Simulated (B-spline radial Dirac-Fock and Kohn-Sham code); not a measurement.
## The Fm atom: differential elastic cross section for electrons at 586 eV

These are calculated numbers from an atomic code on a B-spline grid; the model is relativistic (Dirac) partial waves in the static field of the Dirac-Fock atom with Furness-McCarthy exchange, without polarisation or absorption potentials.

| θ (°) | dσ/dΩ (Å²/sr) | Sherman function |
| --- | --- | --- |
| 5 | 26.0 | 0.000 |
| 10 | 6.59 | 0.002 |
| 15 | 2.37 | 0.015 |
| 20 | 1.23 | 0.031 |
| 25 | 0.771 | 0.032 |
| 30 | 0.440 | 0.013 |
| 35 | 0.190 | -0.054 |
| 40 | 0.0712 | -0.234 |
| 45 | 0.0828 | -0.140 |
| 50 | 0.162 | 0.011 |
| 55 | 0.230 | 0.075 |
| 60 | 0.236 | 0.120 |
| 65 | 0.176 | 0.177 |
| 70 | 0.0882 | 0.282 |
| 75 | 0.0202 | 0.588 |
| 80 | 0.00469 | -0.757 |
| 85 | 0.0416 | -0.411 |
| 90 | 0.103 | -0.249 |
| 95 | 0.150 | -0.186 |
| 100 | 0.157 | -0.159 |
| 105 | 0.121 | -0.155 |
| 110 | 0.0646 | -0.179 |
| 115 | 0.0175 | -0.306 |
| 120 | 0.00156 | -0.727 |
| 125 | 0.0184 | 0.058 |
| 130 | 0.0504 | 0.033 |
| 135 | 0.0728 | 0.019 |
| 140 | 0.0688 | 0.009 |
| 145 | 0.0410 | -0.005 |
| 150 | 0.0107 | -0.091 |
| 155 | 0.00656 | -0.250 |
| 160 | 0.0484 | -0.043 |
| 165 | 0.134 | -0.016 |
| 170 | 0.240 | -0.008 |
| 175 | 0.326 | -0.003 |

The total elastic cross section is 4.07 Å², the first transport cross section 1.02 Å² and the second, weighted with (3/2) sin²θ, 1.34 Å². The mean deflection is ⟨1 − cos θ⟩ = 0.251, and 12 % of the collisions scatter beyond 90°.

On this grid of angles the cross section has minima near 40°, 80°, 120°, 155°, from interference among the few low partial waves with large phase shifts.

Phase shifts modulo π (rad) for κ = −1 to −5: 0.670, 1.362, -0.986, -0.381, 0.212.
